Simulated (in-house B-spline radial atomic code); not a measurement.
Successive ionisation energies of seaborgium; each step leads to the configuration of the next row (after the last: bare). Dirac energy differences include first-order Breit, QED and recoil terms. NIST's values go from ground level to ground level; the uncertainty of those that are theory runs from under 0.1 % in few-electron ions to several per cent in heavy many-electron ones. Computed with a radial B-spline atomic code at the basis-set limit: Dirac-Hartree-Fock, average of the configuration, finite nuclei.

For ions that NIST doesn't list, the configuration is carried over from the isoelectronic series.

```csv
ion,configuration,ionisation energy (eV),tabulated value (eV),tabulated kind,computed minus tabulated (eV),highest orbital,largest mean radius (bohr)
Sg101+,[He] 2s2 2p1,40053.0,45700,tabulated theory,-5647,2p3/2,0.045473
Sg102+,[He] 2s2,46600.4,46600,tabulated theory,0,2s1/2,0.04328
Sg103+,[He] 2s1,47191.0,-,-,-,2s1/2,0.043124
Sg104+,1s2,182836.8,182833,tabulated theory,4,1s1/2,0.01082
Sg105+,1s1,185829.1,185835,tabulated theory,-6,1s1/2,0.010763
```

(1) Where is the largest jump?

Where a p, d or f electron is removed, the computed value is a mean over both j, so it misses the tabulated one by a part of the spin-orbit splitting; averaging over terms and missing correlation add to the gap, relatively most at low charge.

## Answers

(1) From Sg103+ to Sg104+, by a factor of 3.87 (47191 to 182840 eV); the highest orbital goes from 2s1/2 to 1s1/2.

Timing: 5 timed runs behind this took 0.09 to 0.28 s of wall time each (median 0.2 s), on one thread (processor not recorded).
